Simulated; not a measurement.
`CC(C)C(C)(C)C(C)C` + `[NH2][Ti]([Cl])([Cl])[Cl]` → `CC(C)[NH][Ti]([Cl])([Cl])[Cl]` + `CC(C)C(C)C`  (substitution at a C–C bond)

Computed with an electronic-structure code on PBE0-D4/def2-TZVP structures; ΔE is electronic, products minus reactants. CCSD(T)/CBS adds triple-zeta CCSD(T) − MP2 to the extrapolated MP2 energy (def2 sets, frozen cores). For Ti outer-core shells are correlated without core-valence functions, which leaves a few kJ/mol of doubt a bond. Scalar relativity is left out up to krypton. Each species was taken in one conformer, which may not be the lowest.

```json
{"level": "MP2/def2-TZVPP", "ΔE (kcal/mol)": "-1.7"}
{"level": "HF/CBS(def2)", "ΔE (kcal/mol)": "-7.1"}
```

Q: What does CCSD(T)/CBS give? (Best estimate.)

A: The calculation gave: -1.9 kcal/mol. The listed levels differ from it by 0.2, -5.2 kcal/mol.

Largest T1 diagnostic among the species: 0.025, so the coupled-cluster value is less sure than usual.

At CCSD(T), def2-SVP lies −4.9 kcal/mol from the extrapolated value and def2-TZVPP +0.2 kcal/mol. In def2-TZVPP, CCSD(T) changes the Hartree–Fock value by +5.5 kcal/mol (the triples alone add +0.3 kcal/mol) and MP2 changes it by +5.6 kcal/mol. From BLYP to BHLYP (50 % exact exchange), in def2-TZVPP and without D4, ΔE moves by +2.2 kcal/mol.

CCSD(T)/CBS has its own doubt, a few kJ/mol and more with outer-core shells, so smaller differences from it don't rank the levels.

Wall times of runs on species here (7 to 29 atoms): PBE0-D4/def2-TZVPP single point (4 runs), 2.9 to 12 s each on 2 to 5 threads, plus one NVIDIA H100 GPU for 3 of the runs; PBE0-D4/def2-TZVP vibrational analysis (2 runs), 2.3 to 4.6 min each on 4 to 5 threads, plus one NVIDIA H100 GPU for one of the runs. The processor was AMD EPYC 7R13 (where recorded). Some hosts and some GPUs were shared, and the program was a development build.
